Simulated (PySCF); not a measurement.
Molecular orbitals of FrN

UHF at R = 2.550 Å; PySCF, spin-free X2C with a Gaussian nucleus, basis sets Fr cc-pVTZ-X2C, N cc-pVTZ-DK. State: ³Π (triplet), unpaired electrons σ ↑, π ↑. Only the outer orbitals are listed, counted within each symmetry.

```
spin  orbital  occ.  ε (eV)  on Fr (%)   main shells (%)
   α      15σ     1  -36.11         99          100 Fr s
   α      16σ     1  -26.10          5            95 N s
   α       9π     1  -16.50         99           99 Fr p
   α      17σ     1  -16.48         84   84 Fr p, 12 N p
   α       9π     1  -16.40         99           99 Fr p
   α      10π     1  -10.32          5            95 N p
   α      18σ     1   -9.89         18   82 N p, 12 Fr p
   α      10π     1   -8.41          7            93 N p
   α      19σ     0   -0.06        100  67 Fr s, 32 Fr p
   α      11π     0    0.31        100           94 Fr p
   α      11π     0    0.32        100           94 Fr p
   β      15σ     1  -36.02        100          100 Fr s
   β      16σ     1  -18.93         32   67 N s, 30 Fr p
   β       9π     1  -16.40        100          100 Fr p
   β       9π     1  -16.38        100          100 Fr p
   β      17σ     1  -14.93         74   70 Fr p, 26 N s
   β      10π     1   -5.46         19   81 N p, 12 Fr d
   β      18σ     0   -0.07        100  66 Fr s, 33 Fr p
   β      10π     0    0.31        100           94 Fr p
   β      11π     0    0.32        100           93 Fr p
```

Task: Which are the highest filled and the lowest empty level, where do they sit, and how wide is the gap?

Result: Highest filled β 10π at -5.46 eV (in %: 81 N p, 12 Fr d); lowest empty β 18σ at -0.07 eV (in %: 66 Fr s, 33 Fr p); the gap at UHF is 5.39 eV.

The bond order (Mayer) is 0.72, the ⟨S²⟩ is 2.049 and the charge on Fr (Mulliken, basis-dependent) is 0.59. The charge on Fr (Löwdin, basis-dependent) is 0.49. The dipole moment (positive dipole means Fr(−)N(+)) is -8.55 D, the polarisability along the bond is 43.7 bohr³ and the polarisability across the bond is 42.3 bohr³.

Spin–orbit coupling is left out, which matters for elements this heavy, above all for dissociation energies. The state was picked by a PBE0 search and need not be the measured ground state.
